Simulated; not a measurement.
Reactions of `CC(Cl)=CO`.

Isolated molecules relaxed with PBE0-D4/def2-TZVP; ΔE leaves out vibrations. CBS: MP2 limit from def2 TZ/QZ plus the TZ coupled-cluster correction, frozen cores. This one scheme is used for every species. Double bonds are as drawn, so ΔE can hold a change between cis and trans. DFT in def2-TZVPP. B3LYP here is the variant with VWN-RPA as its local correlation; programs differ in this. Triplets are unrestricted, without spin–orbit coupling. One conformer a species, not always the lowest.

| reaction | B3LYP-D4 (eV) | ωB97M-V (eV) | B2PLYP (eV) | CCSD(T)/CBS(def2) (eV) |
| --- | --- | --- | --- | --- |
| `C/C(Cl)=C\O` → `C=C(Cl)OC` | 0.44 | 0.48 | 0.46 | 0.51 |
| `C/C(Cl)=C\O` → `[CH2]` (triplet) + `O/C=C\Cl` | 4.41 | 4.51 | 4.38 | 4.49 |
| `C/C(Cl)=C\O` → `C/C=C(\O)Cl` | -0.07 | -0.08 | -0.08 | -0.07 |
| `C/C(Cl)=C\O` + NH₃ → `N/C(Cl)=C\O` + CH₄ | -0.05 | -0.02 | -0.02 | 0.05 |
| `C/C(Cl)=C\O` + HCl → `OC=C(Cl)Cl` + CH₄ | 0.22 | 0.26 | 0.24 | 0.29 |
| `C/C(Cl)=C\O` → `CO/C=C/Cl` | 0.59 | 0.63 | 0.59 | 0.66 |
| `C/C(Cl)=C\O` → `C/C(O)=C/Cl` | -0.27 | -0.28 | -0.28 | -0.27 |
| `C/C(Cl)=C\O` + `N[SiH](N)O` → `CN[SiH](N)O` + `O/C=C\Cl` | 0.36 | 0.39 | 0.39 | 0.42 |

Largest T1 diagnostic: 0.012, for `O/C=C\Cl`.

Wall-clock times of runs on species here (2 to 13 atoms): PBE0-D4/def2-TZVPP single point (14 runs), 0.2 to 4.3 s each; PBE0-D4/def2-TZVP vibrational analysis (10 runs), 1.5 s to 3.1 min each. They ran on 2 to 4 threads of various AMD EPYC, Arm Neoverse and Intel Xeon processors (where recorded). Some hosts were shared, so the times are rough. The program was a development build.
